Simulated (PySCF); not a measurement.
**Rn⁺ (radon, charge +1) across methods**

[Xe] 4f14 5d10 6s1 6p6, 2S determinant (an excited configuration). Calculation: PySCF 2.14, in x2c-TZVPPall with one added diffuse shell each of s, p, d, f type (12s8p7d4f, 99 functions); scalar relativity by spin-free X2C-1e.

```tsv
method	E (hartree)	mean ε 6s α (eV)	mean ε 6p α (eV)	mean ε 6p β (eV)	Σ⟨r²⟩ (bohr²)	⟨S²⟩
M06-L	-23560.61	-31.701	-16.732	-16.077	66.35	0.751
PBE	-23561.75	-31.908	-16.972	-16.381	66.10	0.751
M06	-23561.82	-33.233	-17.901	-16.841	66.55	0.752
B97-3	-23561.02	-34.391	-18.382	-17.248	66.09	0.753
UHF	-23555.02501	-40.378	-21.652	-18.891	67.12	0.765
r2SCAN	-23561.57	-32.849	-17.438	-16.580	66.08	0.754
LDA	-23547.89	-32.167	-17.128	-16.615	65.98	0.751
```

Estimate the same row for PBE0.

E (hartree) = -23561.37; mean ε 6s α (eV) = -34.288; mean ε 6p α (eV) = -18.377; mean ε 6p β (eV) = -17.314; Σ⟨r²⟩ (bohr²) = 66.12; ⟨S²⟩ = 0.753.

Spin-orbit coupling, which splits the p, d and f shells strongly at this Z, is absent.

Time and hardware: 8 timed runs behind this took 1.5 to 13 s of wall time each (median 6.9 s), on one thread of Arm Neoverse V1. The hosts were shared with other jobs. Work shared with other runs, such as the integrals, isn't counted.
